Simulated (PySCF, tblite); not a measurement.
Isomers of [C6H16PS]+ (charge +1), one GFN2-xTB conformer each. Single-point energies are computed at PBE0/pcSseg-1 (PySCF, gas phase, no added dispersion term), electronic only.

```tsv
SMILES	GFN2-xTB relative energy (kcal/mol)
CC[PH+](CC)CSC	0.0
CCCC[PH2+]CSC	7.7
```

Conformers: `[CH3:1][CH2:2][PH+:3]([CH2:4][CH3:5])[CH2:6][S:7][CH3:8]` (charge +1) with C1–C2–P3–C4 -67°, C2–P3–C4–C5 172°, C2–P3–C6–S7 -65°, P3–C6–S7–C8 -92°; `[CH3:1][CH2:2][CH2:3][CH2:4][PH2+:5][CH2:6][S:7][CH3:8]` (charge +1) with C1–C2–C3–C4 177°, C2–C3–C4–P5 53°, C3–C4–P5–C6 161°, C4–P5–C6–S7 178°, P5–C6–S7–C8 -93°.

Task: What does PBE0/pcSseg-1 give for the same structures?

Result: 
| SMILES | PBE0/pcSseg-1 E (Eh) | PBE0/pcSseg-1 (kcal/mol) | GFN2-xTB (kcal/mol) | point group |
| --- | --- | --- | --- | --- |
| CC[PH+](CC)CSC | -976.95902 | 0.0 | 0.0 | C1 |
| CCCC[PH2+]CSC | -976.93576 | 14.6 | 7.7 | C1 |

Both levels put the same isomer lowest. 

Task: Which frontier levels and rotational constants go with these structures?

Result: 
```tsv
SMILES	HOMO (eV, PBE0/pcSseg-1)	LUMO (eV)	A, B, C (MHz)
CC[PH+](CC)CSC	-10.72	-3.91	1571, 911.0, 657.3
CCCC[PH2+]CSC	-10.88	-4.37	3300, 485.1, 456.9
```

Task: What happens when harmonic zero-point energies from GFN2-xTB frequencies are added?

Result: 
```json
{"SMILES": "CC[PH+](CC)CSC", "ZPE (kcal/mol)": "127.6", "electronic (kcal/mol)": "0.0", "with ZPE (kcal/mol)": "0.0"}
{"SMILES": "CCCC[PH2+]CSC", "ZPE (kcal/mol)": "127.7", "electronic (kcal/mol)": "14.6", "with ZPE (kcal/mol)": "14.7"}
```

The zero-point energies span 0.1 kcal/mol. The order is unchanged.

Wall time of the runs with 24 atoms in the input: PBE0/pcSseg-1 NMR shielding in PySCF (2 runs), 47 to 59 s each. They ran on one thread of AMD EPYC 7R43 or Arm Neoverse V1. Each time covers all that its run computed. The hosts were shared with other jobs.
